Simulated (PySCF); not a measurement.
Isomers of C8H12O2, one GFN2-xTB conformer each. Single-point energies are computed at PBE0/pcSseg-1 (PySCF, gas phase, no added dispersion term), electronic only.

```json
{"SMILES": "C=C(C#CC)COCOC", "GFN2-xTB relative energy (kcal/mol)": "66.1"}
{"SMILES": "CC[C@@H]1CC(=O)CCC1=O", "GFN2-xTB relative energy (kcal/mol)": "6.3"}
{"SMILES": "O=CO[C@@H]1CC[C@@H]2C[C@@H]2C1", "GFN2-xTB relative energy (kcal/mol)": "5.5"}
{"SMILES": "C=C1CCC[C@H](C(=O)O)C1", "GFN2-xTB relative energy (kcal/mol)": "0.0"}
{"SMILES": "COC1=CC(CO)=CCC1", "GFN2-xTB relative energy (kcal/mol)": "27.4"}
```

Conformers: `[CH2:1]=[C:2]([C:3]#[C:4][CH3:5])[CH2:6][O:7][CH2:8][O:9][CH3:10]` with C1–C2–C6–O7 -2°, C2–C6–O7–C8 180°, C6–O7–C8–O9 -67°, O7–C8–O9–C10 -66°; `[CH3:1][CH2:2][C@@H:3]1[CH2:4][C:5](=[O:6])[CH2:7][CH2:8][C:9]1=[O:10]` with C1–C2–C3–C4 180°, C2–C3–C4–C5 -68°, C3–C4–C5–O6 125°, C4–C5–C7–C8 53°, C5–C7–C8–C9 -49°; `[O:1]=[CH:2][O:3][C@@H:4]1[CH2:5][CH2:6][C@@H:7]2[CH2:8][C@@H:9]2[CH2:10]1` with O1–C2–O3–C4 0°, C2–O3–C4–C5 -154°, O3–C4–C5–C6 171°, C4–C5–C6–C7 51°, C5–C6–C7–C8 52°, C6–C7–C8–C9 -110°; `[CH2:1]=[C:2]1[CH2:3][CH2:4][CH2:5][C@H:6]([C:7](=[O:8])[OH:9])[CH2:10]1` with C5–C6–C7–O8 -81°, C6–C7–O9–H -178°, C1–C2–C3–C4 121°, C2–C3–C4–C5 57°, C3–C4–C5–C6 -58°, C4–C5–C6–C7 178°; `[CH3:1][O:2][C:3]1=[CH:4][C:5]([CH2:6][OH:7])=[CH:8][CH2:9][CH2:10]1` with C1–O2–C3–C4 0°, C4–C5–C6–O7 167°, C5–C6–O7–H -53°, C3–C4–C5–C6 166°, C5–C8–C9–C10 33°, C8–C9–C10–C3 -46°, O2–C3–C10–C9 -149°.

Problem. What does PBE0/pcSseg-1 give for the same structures?

Solution. 
```
                        SMILES  PBE0/pcSseg-1 E (Eh)  PBE0/pcSseg-1 (kcal/mol)  GFN2-xTB (kcal/mol)  point group
        C=C1CCC[C@H](C(=O)O)C1            -461.95339                       0.0                  0.0           C1
         CC[C@@H]1CC(=O)CCC1=O            -461.94285                       6.6                  6.3           C1
O=CO[C@@H]1CC[C@@H]2C[C@@H]2C1            -461.92591                      17.2                  5.5           C1
              COC1=CC(CO)=CCC1            -461.89066                      39.4                 27.4           C1
                C=C(C#CC)COCOC            -461.82354                      81.5                 66.1           C1
```

Both levels put the same isomer lowest; measured from each level's own lowest isomer, the values differ by up to 15.4 kcal/mol (C=C(C#CC)COCOC: 66.1 against 81.5). As drawn, the lowest has a C=O bond, an O–H bond and a C(=O)–O unit, which the highest lacks; the highest has a C≡C bond, which the lowest lacks.

Problem. Which frontier levels, dipoles and rotational constants go with these structures?

Solution. 
| SMILES | HOMO (eV, PBE0/pcSseg-1) | LUMO (eV) | dipole (D) | A, B, C (MHz) |
| --- | --- | --- | --- | --- |
| C=C1CCC[C@H](C(=O)O)C1 | -7.20 | 0.14 | 1.68 | 2445, 868.3, 749.9 |
| CC[C@@H]1CC(=O)CCC1=O | -7.31 | -0.99 | 0.35 | 1865, 1145, 891.7 |
| O=CO[C@@H]1CC[C@@H]2C[C@@H]2C1 | -7.84 | 0.35 | 2.22 | 2934, 840.9, 752.3 |
| COC1=CC(CO)=CCC1 | -5.75 | -0.27 | 2.28 | 2338, 823.9, 627.3 |
| C=C(C#CC)COCOC | -6.64 | -0.38 | 0.69 | 2769, 502.1, 465.6 |

Time and hardware: 5 timed runs behind this (PBE0/pcSseg-1 NMR shielding; inputs of 22 atoms) needed 47 s to 2.2 min of wall time each (median 62 s), on one thread of Arm Neoverse V1 or Intel Xeon at 2.5 GHz (where recorded). Some hosts were shared with other jobs, which can slow a run.
